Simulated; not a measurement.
Reactions of F3GeH3Si, SMILES `F[Si](F)(F)[GeH3]`.

Computed with an electronic-structure code on PBE0-D4/def2-TZVP structures; ΔE is electronic, products minus reactants. CCSD(T)/CBS adds triple-zeta CCSD(T) − MP2 to the extrapolated MP2 energy (def2 sets, frozen cores). This one scheme is used for every species. Functionals use def2-TZVPP. For Br, Ge, Se outer-core shells are correlated without core-valence functions, which leaves a few kJ/mol of doubt a bond. Scalar relativity is left out up to krypton. Each species was taken in one conformer, which may not be the lowest.

| reaction | PBE0-D4 (kcal/mol) | CCSD(T)/CBS(def2) (kcal/mol) |
| --- | --- | --- |
| `F[Si](F)(F)[GeH3]` + `CC` → `CC[Si](F)(F)F` + GeH₄ | 0.4 | -0.5 |
| `F[Si](F)(F)[GeH3]` + `C=C[SiH2]S` → `C=C[SiH2][S][GeH3]` + `F[SiH](F)F` | -9.8 | -11.6 |
| `F[Si](F)(F)[GeH3]` + `C[SeH]` → `C[Se][GeH3]` + `F[SiH](F)F` | -10.8 | -12.6 |
| `F[Si](F)(F)[GeH3]` + `BC` → `B[CH2][GeH3]` + `F[SiH](F)F` | 2.1 | -0.7 |
| `F[Si](F)(F)[GeH3]` + HBr → `F[Si](F)(F)Br` + GeH₄ | -17.2 | -18.6 |
| `F[Si](F)(F)[GeH3]` + H₂ → `F[SiH](F)F` + GeH₄ | -2.1 | -3.6 |
| `F[Si](F)(F)[GeH3]` + `[SiH3][GeH2][SiH2][GeH2][GeH3]` → `[GeH3][SiH2][GeH2][SiH2][GeH2][GeH3]` + `F[SiH](F)F` | -4.8 | -5.6 |
| `F[Si](F)(F)[GeH3]` + `O[SiH](Cl)Cl` → `Cl[SiH](Cl)[O][GeH3]` + `F[SiH](F)F` | -5.4 | -9.2 |
| `F[Si](F)(F)[GeH3]` + `N=C=O` → `O=C=N[Si](F)(F)F` + GeH₄ | -20.0 | -22.0 |

Largest T1 diagnostic: 0.018, for `N=C=O`.

Wall-clock times of runs on species here: PBE0-D4/def2-TZVP vibrational analysis (17 runs), 0.15 s to 3.6 min each. They ran on 2 to 4 threads of various AMD EPYC, Arm Neoverse and Intel Xeon processors (where recorded), plus one NVIDIA H100 GPU for one of the runs. Some shared hosts and GPUs; development build.
